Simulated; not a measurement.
All-electron atom: Ag4+ in [Ar] 3d10 4s1.5 4p6 4d7 5d0.5 (fractional occupations, a model configuration). All-electron calculation, Dirac Kohn-Sham, SOGGA, spin-unpolarised, spherical densities, finite nucleus; open shells are shared between the two j in proportion to 2j + 1; Fermi nuclear charge, rms radius 4.5454 fm. Program: a radial shooting solver on a logarithmic mesh with Libxc functionals.

Normalised radial functions P(r) = r R(r) (large component), r in bohr:

```
   r/bohr * 4s1/2, o 5d3/2 (the largest magnitude, 1.1, reaches the edge; | marks zero, & curves that meet)
 0.001429                             o *
 0.002218                             o *
 0.003444                             o  *
 0.005305                             o   *
 0.008237                             o     *
  0.01269                             o      *
   0.0197                             o     *
  0.03035                             o  *
  0.04712                          *  |o
  0.07316                   *         |o
   0.1127                    *        |  o
    0.175                             |   *o
   0.2695                             |   o            *
   0.4185                             o  *
   0.6446    *                 o      |
    1.001  *                   o      |
    1.554                    *        | o
    2.394                            *|             o
    3.717                             *             o
    5.725                             *   o
     8.89                             &
```

4s1/2: eigenvalue -156.56 eV, 3 radial nodes at r = 0.0391, 0.157, 0.438 bohr, <r> = 0.896 bohr, 90 % of the charge inside 1.30 bohr. 5d3/2: eigenvalue -23.678 eV, 2 radial nodes at r = 0.415, 1.43 bohr, <r> = 3.21 bohr, 90 % of the charge inside 4.62 bohr.

The run behind this took 0.18 s of wall time on one thread (processor not recorded).
